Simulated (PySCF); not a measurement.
NICS in rings of unrelated molecules.

Definitions: NICS(0) = −σiso at the ring centroid; NICS(1) = −σiso and NICS(1)zz = −σzz at ±1 Å along the ring normal z. Level: GIAO PBE0/pcSseg-1 (PySCF, non-relativistic, gas phase) on the GFN2-xTB geometries, one conformer each. Atom numbers follow the mapped SMILES.

Task: Order these rings by mean NICS(1)zz, lowest (most negative) first (ppm).
A. ring C3–N4–N5–N6–C7–C8 in `[CH:1]#[C:2][c:3]1[n:4][n:5][n:6][cH:7][c:8]1[CH:9]=[CH2:10]`
B. ring P2–C6–C7–C8–C9 in `[O:1]=[P@@:2]1([N:3]([SiH3:4])[SiH3:5])[CH:6]=[CH:7][CH2:8][CH2:9]1`
C. ring P4–C5–C6 in `[CH3:1][CH:2]([CH3:3])[P@H+:4]1[CH:5]=[C:6]1[C:7]([F:8])([F:9])[F:10]` (charge +1)
D. ring C2–O3–C4–C5–O10–C11 in `[O:1]=[C:2]1[O:3][CH2:4][C@@H:5]([C:6]([F:7])([F:8])[F:9])[O:10][C:11]1=[O:12]`
E. ring C2–C3–C4–C5–C6–C7 in `[F:1][c:2]1[cH:3][cH:4][cH:5][cH:6][c:7]1[S-:8]` (charge -1)
F. ring C2–C4–C5–Si6 in `[SiH3:1][C:2]1([SiH3:3])[CH:4]=[CH:5][SiH2:6]1`
G. ring C3–C4–C5–P6–C8 in `[CH3:1][O:2][C:3]1=[CH:4][CH2:5][P@H:6](=[O:7])[CH2:8]1`

Result: A (-24.2), E (-19.4), C (-17.9), B (-5.2), G (-0.9), D (1.0), F (5.0).

```
                         SMILES                                                      ring  NICS(0)  NICS(1)  NICS(1)zz  HOMA  rms pucker (Å)  ring atoms with four or more neighbours
                 C#Cc1nnncc1C=C       6-membered ring with 3 N; formal bonds all aromatic     -3.4    -10.5      -24.2  0.95            0.01                                        0
                  Fc1ccccc1[S-]          6-membered carbocycle; formal bonds all aromatic     -7.1     -8.6      -19.4  0.94            0.00                                        0
       CC(C)[P@H+]1C=C1C(F)(F)F   3-membered ring with P; formal bonds 1 double, 2 single    -25.3    -10.2      -17.9     –            0.00                                        1
O=[P@@]1(N([SiH3])[SiH3])C=CCC1   5-membered ring with P; formal bonds 1 double, 4 single     -3.3     -3.8       -5.2     –            0.08                                        3
             COC1=CC[P@H](=O)C1   5-membered ring with P; formal bonds 1 double, 4 single     -4.9     -3.8       -0.9     –            0.14                                        3
    O=C1OC[C@@H](C(F)(F)F)OC1=O         6-membered ring with 2 O; formal bonds all single     -1.1     -1.9        1.0     –            0.24                                        2
     [SiH3]C1([SiH3])C=C[SiH2]1  4-membered ring with Si; formal bonds 1 double, 3 single      1.5     -1.1        5.0     –            0.00                                        2
```

NICS(0) gives another order. The isotropic NICS(1) gives another order. HOMA uses Krygowski's 1993 parameters; it is left out where a ring has a four-coordinate atom, a triple bond, no multiple bond or a kind of bond without parameters. NICS(1) and NICS(1)zz are means over the two faces.

Cost: 7 timed runs behind this (PBE0/pcSseg-1 NMR shielding; inputs of 12 to 21 atoms) needed 17 s to 1.9 min of wall time each (median 65 s), on one thread of various Arm Neoverse and Intel Xeon processors (where recorded). Some hosts were shared, so the times are rough.
